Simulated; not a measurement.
Task: Isoelectronic series with 78 electrons, each ion in its NIST ground configuration. All-electron calculation, scalar-relativistic Kohn-Sham, LDA (Slater exchange, Perdew-Wang correlation), spin-polarised, spherical densities, point nucleus; open shells are filled with parallel spins first (spin-orbit coupling, left out, can overturn this in heavy ions). Program: a radial shooting solver on a logarithmic mesh with Libxc functionals. Total energies (hartree) and mean radii <r> (bohr) (* marks an orbital that is empty in some or all of the ions):

| ion | configuration | E (hartree) | 5d down | 6s up* |
|---|---|---|---|---|
| Pt | [Xe] 4f14 5d9 6s1 | -18403.2526 | 1.699 | 2.879 |
| Au+ | [Xe] 4f14 5d10 | -19001.0058 | 1.577 | 2.614 |
| Hg2+ | [Xe] 4f14 5d10 | -19610.8577 | 1.443 | 2.355 |
| Tl3+ | [Xe] 4f14 5d10 | -20232.8702 | 1.342 | 2.162 |
| Pb4+ | [Xe] 4f14 5d10 | -20867.1417 | 1.260 | 2.009 |
| Bi5+ | [Xe] 4f14 5d10 | -21513.7844 | 1.192 | 1.884 |
| Po6+ | [Xe] 4f14 5d10 | -22172.9214 | 1.134 | 1.778 |
| At7+ | [Xe] 4f14 5d10 | -22844.6856 | 1.083 | 1.686 |
| Rn8+ | [Xe] 4f14 5d10 | -23529.2191 | 1.038 | 1.605 |
| Fr9+ | [Xe] 4f14 5d10 | -24226.6727 | 0.9973 | 1.534 |
| Ra10+ | [Xe] 4f14 5d10 | -24937.2061 | 0.9607 | 1.470 |
| Ac11+ | [Xe] 4f14 5d10 | -25660.9881 | 0.9273 | 1.412 |
| Th12+ | [Xe] 4f14 5d10 | -26398.1965 | 0.8967 | 1.359 |
| Pa13+ | [Xe] 4f14 5d10 | -27149.0192 | 0.8684 | 1.310 |
| U14+ | [Xe] 4f14 5d10 | -27913.6539 | 0.8422 | 1.266 |
| Np15+ | [Xe] 4f14 5d10 | -28692.3095 | 0.8178 | 1.224 |
| Pu16+ | [Xe] 4f14 5d10 | -29485.2059 | 0.7950 | 1.185 |
| Am17+ | [Xe] 4f14 5d10 | -30292.5758 | 0.7736 | 1.149 |
| Cm18+ | [Xe] 4f14 5d10 | -31114.6645 | 0.7535 | 1.115 |
| Bk19+ | [Xe] 4f14 5d10 | -31951.7317 | 0.7345 | 1.084 |
| Cf20+ | [Xe] 4f14 5d10 | -32804.0524 | 0.7166 | 1.053 |
| Es21+ | [Xe] 4f14 5d10 | -33671.9179 | 0.6997 | 1.025 |

Estimate the row of Fm22+ ([Xe] 4f14 5d10).

Result: E (hartree) -34555.6375; 5d down 0.6836; 6s up* 0.9982.

Cost: 23 timed runs behind this took 0.28 to 3.9 s of wall time each (median 0.3 s), on one thread of AMD EPYC 7R43. The hosts were shared, so the times are rough.
